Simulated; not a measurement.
CH4O2SSi can be A, `O=C[SiH](O)S`, or B, `O=C(S)O[SiH3]`.

Computed with an electronic-structure code on PBE0-D4/def2-TZVP structures; ΔE is electronic, products minus reactants. CCSD(T)/CBS adds triple-zeta CCSD(T) − MP2 to the extrapolated MP2 energy (def2 sets, frozen cores). Functionals use def2-TZVPP. B3LYP here is the variant with VWN-RPA as its local correlation; programs differ in this. One conformer a species, not always the lowest.

Which is lower in electronic energy at CCSD(T)/CBS, and by how much? (An estimate is asked.)

Computed: A, by 54.5 kJ/mol.

Give E(B) − E(A) in kJ/mol with CCSD(T)/def2-TZVPP, B3LYP-D4, PBE-D4, CCSD/def2-TZVPP, B2PLYP, MP2/def2-TZVPP, r2SCAN-D4. (Estimate.)

The program gave: CCSD(T)/def2-TZVPP 47.3, B3LYP-D4 41.2, PBE-D4 39.7, CCSD/def2-TZVPP 49.5, B2PLYP 42.5, MP2/def2-TZVPP 47.4, r2SCAN-D4 37.3. None reverses the order clearly.

Largest T1 diagnostic: 0.015.

In def2-TZVPP, CCSD(T) changes the Hartree–Fock value by +8.4 kJ/mol (the triples alone add −2.2 kJ/mol) and MP2 changes it by +8.5 kJ/mol. From PBE to PBE0 (25 % exact exchange), in def2-TZVPP and without D4, E(B) − E(A) moves by +3.2 kJ/mol.

Wall times of runs on species here (9 atoms): PBE-D4/def2-TZVPP single point (2 runs), 1.6 to 1.9 s each; PBE0-D4/def2-TZVP vibrational analysis, 92 s. They ran on 4 threads of Arm Neoverse V2 or Intel Xeon Platinum 8488C. The hosts were shared with other jobs. The program was a development build.
